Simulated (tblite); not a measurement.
Compound: C8H11 (doublet state).
Cartesian coordinates in Å at the GFN2-xTB level; atoms count from 1:
```xyz
19
C8H11 angstrom
C      2.5825    0.1987    0.4479
C      1.7055   -0.5543   -0.5533
C      0.2527   -0.2299   -0.3314
C     -0.2697    0.9666   -0.8622
C     -1.6091    1.3145   -0.6376
C     -2.4361    0.5230    0.0888
C     -1.9735   -0.7594    0.6875
C     -0.5407   -1.0524    0.4036
H      2.3235   -0.0887    1.4647
H      3.6336   -0.0254    0.2801
H      2.4364    1.2721    0.3485
H      1.8670   -1.6282   -0.4398
H      1.9937   -0.2712   -1.5679
H      0.3641    1.6134   -1.4481
H     -1.9848    2.2373   -1.0586
H     -3.4667    0.7986    0.2550
H     -2.1408   -0.7450    1.7778
H     -2.6027   -1.5894    0.3239
H     -0.1447   -1.9710    0.8136
```

Computed values, GFN2-xTB/tblite, gas phase, harmonic and unscaled. Errors from tens to a few hundred cm⁻¹ against measured bands are possible. One conformer, not necessarily the lowest. Open shells enter through the occupations alone, without spin polarisation, and single modes of such species can be off by tens of per cent.

Harmonic wavenumbers (cm⁻¹): 52.0, 116.8, 182.0, 203.9, 283.1, 347.3, 419.6, 486.4, 551.1, 591.2, 684.5, 754.8, 772.3, 777.6, 822.2, 890.8, 924.5, 936.4, 975.1, 1019.6, 1034.6, 1081.7, 1100.3, 1118.4, 1147.7, 1182.0, 1202.6, 1234.9, 1287.1, 1321.1, 1329.0, 1385.1, 1395.4, 1409.1, 1430.5, 1488.7, 1499.4, 1505.9, 1541.5, 1606.0, 2784.9, 2847.4, 2971.9, 2983.1, 3029.5, 3032.1, 3037.4, 3059.8, 3064.5, 3080.8, 3096.1.

A = 4297, B = 1454, C = 1198 MHz; mass 107.086 u (most abundant isotopes); point group C1, symmetry number 1; spin multiplicity 2.

Q: What is the zero-point energy?

A: Half the sum of the wavenumbers: 35540 cm⁻¹ = 101.61 kcal/mol.

Q: What is S at 273.15 K and 1 bar for an ideal gas of classical rigid rotors and harmonic oscillators?

A: Translation 39.51, rotation 27.89, vibration 17.98, spin (R ln 2) 1.38: S = 86.8 cal/(mol K).

Q: And Cp and H(273.15 K) − H(0)?

A: Cp = 30.11 cal/(mol K), of which vibrations give 22.16 (their classical limit is 51 R = 101.3); H(273.15 K) − H(0) = 4.91 kcal/mol without the zero-point energy, 2.74 from vibrations.

Q: Which modes carry the vibrational entropy at 273.15 K?

A: 52.0 cm⁻¹: 4.57; 116.8 cm⁻¹: 2.98; 182.0 cm⁻¹: 2.15; 203.9 cm⁻¹: 1.94; 283.1 cm⁻¹: 1.37; 347.3 cm⁻¹: 1.04 cal/(mol K); the other 45 give 3.93 together.

Q: How do the functions run with temperature in this model?

A: 
| T (K) | S (cal/(mol K)) | Cp (cal/(mol K)) | H − H(0) (kcal/mol) | G − H(0) (kcal/mol) | ln q(vib) |
| --- | --- | --- | --- | --- | --- |
| 100 | 65.9 | 14.9 | 1.10 | -5.48 | 1.01 |
| 200 | 78.6 | 22.9 | 2.98 | -12.74 | 2.68 |
| 300 | 89.7 | 32.9 | 5.76 | -21.15 | 4.49 |
| 500 | 111.3 | 52.5 | 14.38 | -41.27 | 8.51 |
| 800 | 140.6 | 71.8 | 33.30 | -79.17 | 14.89 |
| 1000 | 157.6 | 80.2 | 48.55 | -109.02 | 19.06 |

q(vib) and H(0) count from the zero-point level.

Q: What must be added to the electronic energy to get the Gibbs energy at 273.15 K and 1 bar?

A: ZPE + [H(273.15 K) − H(0)] − T·S = 101.61 + 4.91 − 23.70 = 82.82 kcal/mol.

Q: Blend soft modes into free rotors: weight 1/[1 + (100 cm⁻¹/ν̃)⁴] for the oscillator and the rest for a rotor with moment μB/(μ + B), μ = h/(8π²ν), B = 10⁻⁴⁴ kg m². What vibrational entropy results?

A: 16.80 cal/(mol K) in place of 17.98, which changes −T·S at 273.15 K by +0.32 kcal/mol.

Hindered rotation and anharmonicity are outside this model. Other conformers, if any are populated, would add a mixing term that is left out. The structure is chiral; the term R ln 2 for an equal mix with its mirror image is left out.

Run time: the GFN2-xTB harmonic vibrations run behind this (19 atoms in its input) took 0.62 s (wall time) on one thread of Arm Neoverse V1. The host was shared, so the time is rough.
